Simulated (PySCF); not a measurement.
# Spinor energies of Ac⁷⁶⁺ (actinium, charge +76)

Start: [Ne] 3s2 3p1; 3p1/2 filled at m_j = +1/2. Calculated with PySCF 2.14 in an uncontracted even-tempered set (17 s from 30 bohr⁻², ratio 2.4; 14 p from 39 bohr⁻², ratio 2.4; 4 d from 130 bohr⁻², ratio 2.6; 4 f from 190 bohr⁻², ratio 2.6): generalised Hartree-Fock with the X2C-1e Hamiltonian and a Gaussian nucleus; one run each with spin-orbit coupling (SO) switched off, then screened by Boettger's factors.

| spinor shell | electrons | ε, spin-free (eV) | ε, screened SO (eV) | weight of nominal j (screened SO) | rms radius, screened SO (bohr) |
| --- | --- | --- | --- | --- | --- |
| 1s1/2 | 2 | -114680.1 | -114611.0 | 1.000 | 0.0161 |
| 2s1/2 | 2 | -26889.5 | -26865.2 | 1.000 | 0.0641 |
| 2p1/2 | 2 | -23747.0 | -26192.1 | 1.000 | 0.0538 |
| 3s1/2 | 2 | -10891.0 | -10883.1 | 1.000 | 0.154 |
| 3p1/2 | 1 | -10021.2 | -10679.9 | 1.000 | 0.145 |

Q: Where does 2p3/2 lie, and what is the 2p spin-orbit splitting (screened SO)?

A: At -22846.0 eV, 3346.0 eV above 2p1/2.

| quantity | spin-free | screened SO |
| --- | --- | --- |
| E (hartree) | -17939.49487 | -18015.60553 |
| M_J | 1/2 | 1/2 |
| ⟨J²⟩ | 1.107 | 0.750 |
| ⟨L²⟩ | 2.001 | 2.062 |
| ⟨S²⟩ | 0.750 | 0.811 |

Each row is a mean over spinors that exchange with the open shell spreads, by up to 29.757 eV (2p1/2).

Breit and QED terms are absent; they matter most for the inner s and p1/2 levels.

Densities and radii are taken from the X2C orbitals without a picture-change correction, which distorts them close to the nucleus.

Without spin-orbit coupling the j labels of p, d and f shells carry no meaning; the spin-free column gives the mean over the occupied spinors of each nl shell, and its ⟨J²⟩ belongs to a mixture of degenerate components.
